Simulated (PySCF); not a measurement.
How methods differ on the ionisation energy of Hs¹⁰²⁺

Hs¹⁰²⁺ [He] 2s2 2p2 [2p1/2^2, M_J = 0] → Hs¹⁰³⁺ [He] 2s2 2p1 [2p1/2^1, M_J = 1/2], as a difference of total energies. All numbers are calculated (PySCF 2.14, the two-component X2C-1e Hamiltonian, in an even-tempered Gaussian basis (15 s from 120 bohr⁻², ratio 2.4; 14 p from 160 bohr⁻², ratio 2.4; 5 d from 500 bohr⁻², ratio 2.6; 4 f from 750 bohr⁻², ratio 2.6)). Correlated levels: nothing frozen; the 24 highest virtual spinors dropped. "Screened" scales the spin-orbit matrix elements by Boettger's factors to mimic the two-electron term; Breit and QED terms are absent.

```tsv
method	ionisation energy (eV)
GHF (spin-free)	40381.1
GMP2 (spin-free)	40381.9
GHF (screened spin-orbit)	47417.0
GMP2 (screened spin-orbit)	47419.4
```

Task: How much does correlation contribute at GMP2 (screened spin-orbit)?

Result: 47419.4 − (47417.0) = 2.4 eV, measured against GHF (screened spin-orbit).

For this ion Breit and QED terms and the two-electron picture change, all absent here, outweigh the correlation shift from GHF to GMP2.

The spin-free rows relax to the high-spin LS determinant and lack the spin-orbit shift.

The labels give the starting determinants; with spin-orbit coupling the two ends relaxed to ⟨J²⟩ = 0.00, ⟨L²⟩ = 1.33, ⟨S²⟩ = 1.33 and ⟨J²⟩ = 0.75, ⟨L²⟩ = 2.00, ⟨S²⟩ = 0.75.

For comparison: 47300 ± 500 eV (theoretical estimate listed by NIST; NIST Atomic Spectra Database, ionization energies).
